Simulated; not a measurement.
Isolated molecules relaxed with PBE0-D4/def2-TZVP; ΔE leaves out vibrations. CCSD(T)/CBS adds triple-zeta CCSD(T) − MP2 to the extrapolated MP2 energy (def2 sets, frozen cores). DFT in def2-TZVPP. HSE06 is defined as in plane-wave codes. For Ge outer-core shells are correlated without core-valence functions, which leaves a few kJ/mol of doubt a bond. Scalar relativity is left out up to krypton. One conformer a species, not always the lowest.

Reaction (redistribution): `FB[O][GeH3]` + `BB(C)F` → `BB(F)BF` + `C[O][GeH3]`

(1) Is it downhill or uphill in electronic energy at CCSD(T)/CBS, and by how much? (An estimate is asked.)

(2) What do these levels give: PBE-D4, r2SCANh-D4, PBE-QIDH, PBE, HSE06, BHLYP, RPA@PBE/def2-TZVPP, MP2/def2-SVP, HF/def2-TZVPP, MP2/def2-TZVPP, CCSD/def2-TZVPP, CCSD/CBS(def2)? (An estimate is asked.)

Largest T1 diagnostic among the species: 0.014.

Answers

(1) The calculation gave: Uphill: ΔE = +305.9 kJ/mol.

(2) The calculation gave: PBE-D4 291.6, r2SCANh-D4 310.6, PBE-QIDH 311.1, PBE 291.8, HSE06 300.6, BHLYP 309.0, RPA@PBE/def2-TZVPP 292.4, MP2/def2-SVP 325.1, HF/def2-TZVPP 308.4, MP2/def2-TZVPP 317.3, CCSD/def2-TZVPP 306.7, CCSD/CBS(def2) 306.2 kJ/mol.

At CCSD(T), def2-SVP lies +5.0 kJ/mol from the extrapolated value and def2-TZVPP +0.5 kJ/mol. From PBE to PBE0 (25 % exact exchange), in def2-TZVPP and without D4, ΔE moves by +8.8 kJ/mol. Leaving LDA and LC-ωPBE aside and taking each functional with its dispersion term where it has one, the values, not all of them listed here, spread over 27.5 kJ/mol, from revPBE-D4 to r2SCAN0-D4. LDA lies +15.0 kJ/mol from PBE without D4.

Wall times of runs on species here (8 to 9 atoms): revPBE-D4/def2-TZVPP single point (4 runs), 1.1 to 2.1 s each; LC-wPBE/def2-TZVPP single point (3 runs), 1.9 to 2.8 s each; r2SCANh-D4/def2-TZVPP single point (4 runs), 2.5 to 6 s each; PBE0-D4/def2-TZVP vibrational analysis (4 runs), 64 s to 1.9 min each. They ran on 2 threads of various AMD EPYC and Arm Neoverse processors (where recorded). Some hosts were shared, so the times are rough. The program was a development build.
